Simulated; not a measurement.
A set of 12 reactions (redistribution), with CCSD(T)/CBS values in kJ/mol:

```json
{"reaction": "`N[Si](F)(F)Cl` + `N[CH2][GeH3]` → `N[SiH](F)Cl` + `N[CH](F)[GeH3]`", "ΔE": "204.4"}
{"reaction": "`C[O][Al]([OH])[Br]` + `N[SiH]([SiH3])Cl` → `C[O][Al]([OH])[SiH3]` + `N[SiH](Cl)Br`", "ΔE": "51.8"}
{"reaction": "`BB(C)CC` + `B[SiH](O)[SiH3]` → `BBCC` + `CB[SiH](O)[SiH3]`", "ΔE": "-3.9"}
{"reaction": "`OC(F)[SeH]` + `OCOB[SiH3]` → `OCOB[SeH]` + `OC(F)[SiH3]`", "ΔE": "-100.4"}
{"reaction": "`NB(F)[O][GeH3]` + `C[SiH2]OC(F)(F)F` → `C[SiH2]OB(N)F` + `FC(F)(F)[O][GeH3]`", "ΔE": "-7.7"}
{"reaction": "`N[SiH](F)[SiH2]O` + `CCC[SiH2]Cl` → `C[SiH](N)[SiH2]O` + `FCC[SiH2]Cl`", "ΔE": "190.0"}
{"reaction": "`[F][Zn][CH2]Cl` + `CB(C)[SiH3]` → `Cl[CH2][ZnH]` + `CB(C)[SiH2]F`", "ΔE": "-41.7"}
{"reaction": "`C[O][AlH][F]` + `O[SiH](F)O[SiH2]F` → `C[O][Al]([OH])[F]` + `F[SiH2]O[SiH2]F`", "ΔE": "-6.4"}
{"reaction": "`C[CH]([SiH3])[AlH][AlH2]` + `[CH3][SnH]([NH2])[OH]` → `[CH3][SnH]([OH])[AlH2]` + `C[CH]([SiH3])[AlH][NH2]`", "ΔE": "-128.9"}
{"reaction": "`CB(Cl)CBr` + `[CH3][AlH2]` → `CBCl` + `[AlH2][CH2]CBr`", "ΔE": "54.1"}
{"reaction": "`C[Se][Ti]([F])([N](C)C)[N](C)C` + `[NH2][Ti]([OH])([F])[F]` → `C[Se][Ti]([OH])([F])[F]` + `C[N](C)[Ti]([NH2])([F])[N](C)C`", "ΔE": "22.4"}
{"reaction": "`F[Si](F)(Cl)Cl` + `[NH2][Ti]([OH])([Cl])[Cl]` → `N[Si](F)(F)Cl` + `[OH][Ti]([Cl])([Cl])[Cl]`", "ΔE": "-48.5"}
```

Program: an electronic-structure code. Geometries: PBE0-D4/def2-TZVP. ΔE: electronic, gas phase. CCSD(T)/CBS adds triple-zeta CCSD(T) − MP2 to the extrapolated MP2 energy (def2 sets, frozen cores). This one scheme is used for every species. DFT in def2-TZVPP. B3LYP here is the variant with VWN-RPA as its local correlation; programs differ in this. def2 core potentials past Kr. For Br, Ge, Se, Sn, Ti outer-core shells are correlated without core-valence functions, which leaves a few kJ/mol of doubt a bond. Scalar relativity is left out up to krypton. Each species was taken in one conformer, which may not be the lowest.

(1) Give the mean, mean absolute and largest difference (level minus CCSD(T)/CBS, kJ/mol) for: PBE-D4, r2SCAN-D4, B3LYP-D4, ωB97X-V, ωB97M-V, r2SCAN, PBE0, HF/def2-TZVPP, SCS-MP2/def2-TZVPP, CCSD(T)/def2-TZVPP, MP2/def2-QZVPP, SCS-MP2/def2-QZVPP, HF/CBS(def2), CCSD/CBS(def2). (Estimate.)

The largest T1 diagnostic in the set is 0.024, for `[OH][Ti]([Cl])([Cl])[Cl]` (customary mark 0.02).

CCSD(T)/CBS is a level of theory with its own doubt, and the functionals carry their triple-zeta basis error, so these figures describe this set and don't rank the functionals.

Answers

(1) The calculation gave: 
| level | mean | mean absolute | largest |
| --- | --- | --- | --- |
| PBE-D4 | -3.9 | 7.2 | -25.3 |
| r2SCAN-D4 | -3.5 | 5.1 | -10.4 |
| B3LYP-D4 | -3.8 | 4.8 | -13.9 |
| ωB97X-V | -2.0 | 4.2 | -15.2 |
| ωB97M-V | -3.1 | 4.7 | -10.4 |
| r2SCAN | -3.7 | 5.1 | -10.1 |
| PBE0 | -3.3 | 5.0 | -14.6 |
| HF/def2-TZVPP | -1.7 | 5.1 | -12.5 |
| SCS-MP2/def2-TZVPP | -0.4 | 2.3 | -5.7 |
| CCSD(T)/def2-TZVPP | -0.4 | 2.0 | -5.0 |
| MP2/def2-QZVPP | 0.3 | 4.0 | 7.6 |
| SCS-MP2/def2-QZVPP | 0.1 | 2.8 | 6.5 |
| HF/CBS(def2) | -1.1 | 5.5 | -9.8 |
| CCSD/CBS(def2) | 0.3 | 1.3 | 3.0 |

Wall-clock times of runs on species here (5 to 25 atoms): PBE-D4/def2-TZVPP single point (47 runs), 0.95 to 9 s each on 2 to 11 threads, plus one NVIDIA H100 GPU for 5 of the runs; r2SCAN-D4/def2-TZVPP single point (47 runs), 1.6 to 15 s each on 2 to 11 threads, plus one NVIDIA H100 GPU for 5 of the runs; wB97X-V/def2-TZVPP single point (47 runs), 2.8 to 51 s each on 2 to 11 threads, plus one NVIDIA H100 GPU for 5 of the runs; MP2/def2-QZVPP single point (41 runs), 5.5 to 69 s each on 2 to 11 threads, plus one NVIDIA H100 GPU for 5 of the runs; PBE0-D4/def2-TZVP relaxation (47 runs), 4.3 s to 3.6 min each on 2 to 11 threads, plus one NVIDIA H100 GPU for 6 of the runs; PBE0-D4/def2-TZVP vibrational analysis (29 runs), 19 s to 5.5 min each on 2 to 4 threads, plus one NVIDIA H100 GPU for one of the runs. They ran on various AMD EPYC, Arm Neoverse and Intel Xeon processors (where recorded). Some hosts and some GPUs were shared, so the times are rough. The program was a development build.
